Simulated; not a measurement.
# Ligand exchange: MgH(CH3) + C2H7AlO → MgH(OH) + C3H9Al

Species: MgH(CH3), singlet; C2H7AlO `C[CH2][AlH][OH]`, singlet; MgH(OH), singlet; C3H9Al `C[CH2][AlH][CH3]`, singlet. The partners trade CH3 for OH: Mg–CH3 and Al–OH bonds give way to Mg–OH and Al–CH3.

Shapes, held fixed at every level: PBE0-D4/def2-TZVP. Flexible molecules stand in one conformer, not always the lowest. Programs: an electronic-structure code. The zero-point and thermal change to 298 K, harmonic and unscaled (PBE0-D4/def2-TZVP), is +0.7 kJ/mol.

```tsv
level	kind	ΔH(298 K) (kJ/mol)	less CCSD(T)/def2-TZVPP
HF/def2-SVP	Hartree–Fock	-8.9	-20.0
PBE-D4/def2-TZVPP	GGA	+9.3	-1.8
r2SCAN-D4/def2-TZVPP	meta-GGA	+6.2	-4.9
B3LYP-D4/def2-TZVPP	global hybrid	+8.1	-3.0
wB97X-V/def2-TZVPP	range-separated hybrid	+4.9	-6.2
MP2/def2-SVP	perturbation theory	-5.4	-16.5
MP2/def2-TZVPP	perturbation theory	+8.3	-2.8
CCSD(T)/def2-TZVPP	coupled cluster or CI	+11.1	0.0
```

The highest level, CCSD(T)/def2-TZVPP, gives ΔH(298 K) = +11.1 kJ/mol; the levels span -8.9 to +11.1. They disagree on the sign: 6 of 8 are positive. The column of differences is taken from that level and isn't an error. No measured value is set beside it here. Correlated rows may include outer-core shells of Mg, which these sets cover unevenly.

Run times: 28 timed runs behind this (inputs of 4 to 13 atoms) took 0.25 s to 2 min of wall time each (median 2.6 s), on 2 to 4 threads of Arm Neoverse V1 or Intel Xeon at 2.8 GHz (where recorded). Some hosts were shared, and the program was a development build.
